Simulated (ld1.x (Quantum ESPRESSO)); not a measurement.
## Pseudopotential generation for fermium: PAW, PBE, fully relativistic.

ld1.x (Quantum ESPRESSO) 7.5 input, shortened:

```
&input
   title='Fm', zed=100., rel=2, dft='PBE', iswitch=3,
   config='[Rn] 5f12 6d1 7s1 7p0', rel_dist='average'
 /
 &inputp
   pseudotype=3, lpaw=.true., tm=.true., lloc=-2, rcloc=1.00,
   nlcc=.true., rcore=0.95,
   which_augfun='PSQ', rmatch_augfun_nc=.true.
 /
8
6S  1  0   2.00   0.00  1.60  1.75  0.0
7S  2  0   1.00   0.00  1.60  1.75  0.0
6P  2  1   6.00   0.00  2.45  3.30  0.0
7P  3  1   0.00   0.00  2.45  3.30  0.0
6D  3  2   1.00   0.00  3.80  4.60  0.0
6D  3  2   0.00   0.50  3.80  4.60  0.0
5F  4  3  12.00   0.00  0.85  1.05  0.0
5F  4  3   0.00   1.05  0.85  1.05  0.0
 &test
   configts(1)='5f12 6s2 6p6 6d1 7s1 7p0'
 /
```

Open shells are filled in proportion to 2j + 1 (rel_dist='average').

Poles of the logarithmic derivatives, all-electron (AE) and pseudo (PS). s: poles at -0.1, 2.0 (AE) and -0.1, 2.0 (PS) Ry. p1/2: poles at 0.3, 2.5 (AE) and 0.3, 2.6 (PS) Ry. d3/2: poles at 0.1, 1.6, 4.2 (AE) and 0.4, 3.6 (PS) Ry. d5/2: poles at 0.1, 1.7, 4.3 (AE) and 0.4, 3.6 (PS) Ry. f5/2: poles at 1.3, 3.3 (AE) and 1.3, 3.3 (PS) Ry. f7/2: poles at -0.3, 1.3, 3.4 (AE) and -0.3, 1.3, 3.3 (PS) Ry. Test radius 5.02 bohr.

* Configuration tests: test run stopped at test 5 of 7 (negative rho)
* Density cutoff estimated by the generator: 976 Ry

The ghost test of this file was not conclusive.

The calculation behind this needed 6.1 s (wall time) on one thread (processor not recorded).
